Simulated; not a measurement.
The structure below was handed to an optimiser as a first guess. H3O4Si (intended: SMILES [O][Si](O)(O)O), positions of Si2 and O4 exchanged.

```xyz
8

O     -1.1851     0.8727     0.9846
Si     0.7845     0.9796    -0.9570
O     -0.7363    -1.1349    -0.8384
O     -0.1809     0.1198     0.0123
O      0.6876    -0.4601     1.3106
H     -0.8104    -1.0668    -1.7854
H      1.2015     1.7655    -0.6149
H      0.2392    -1.0757     1.8883
```
Charge 0, spin multiplicity 2.

Q: Describe the outcome of relaxing it with PBE0/def2-TZVP, unrestricted.

A: After 67 energy evaluations the energy has fallen by 16.31 eV and it rearranges, SMILES OOO[SiH]O. Against the start: No longer counted as bonds: Si2–O4 (1.62 → 2.52 Å). Newly counted as bonds: O1–Si2 (2.77 → 1.68 Å), O1–O4 (1.59 → 1.44 Å), Si2–O5 (2.69 → 1.64 Å), O3–O4 (1.61 → 1.39 Å). The end point (C1): minimum.

Final geometry:
```xyz
8

O     -0.7447     0.7748    -0.1218
Si     0.9120     0.5976     0.1243
O     -1.7067    -0.7912    -1.4625
O     -1.3159    -0.5439    -0.1561
O      1.3099    -0.0131     1.5913
H     -0.8928    -1.1166    -1.8790
H      1.3916     2.0028     0.0993
H      1.0467    -0.9103     1.8047
```

Another start of this set ends 7.65 eV lower at this level (the intended structure, SMILES [O][Si](O)(O)O; C1). At the end point <S²> = 0.75. On the way the run lingered on a plateau 4.35 eV above its end. Bonds are judged by distance (1.2 times the sum of covalent radii, 1.32 for bridging hydrogen, 1.5 where pieces are held stiffly; atoms across a flat four-ring of two O, N, S or halogen bridges, and doubly bridged s-block atoms, are not joined).
